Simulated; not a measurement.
The numbers below are computed, except where a source is named.
Coulomb parameter of the 4f shell of the holmium ion Ho3+ in the model configuration [Xe] 4f9 6p1, as a second difference U = [E(n + 0.25) + E(n - 0.25) - 2 E(n)] / (0.25)^2 with all orbitals relaxed. "Bare": the charge of the atom changes with n. "Screened": the 6p shell takes up the change at fixed total charge, which measures U(4f,4f) + U(6p,6p) - 2 U(4f,6p). Level of theory: scalar-relativistic Kohn-Sham, PBEsol, spin-unpolarised, spherical densities, point nucleus (a radial shooting solver on a logarithmic mesh with Libxc functionals). Estimate both.

Answer. U(bare) = 20.719 eV, U(screened by 6p) = 9.911 eV, against the Slater integral F0(4f,4f) = 33.781 eV with frozen orbitals.

Cost: 5 timed runs behind this took 0.12 s of wall time each, on one thread (processor not recorded).
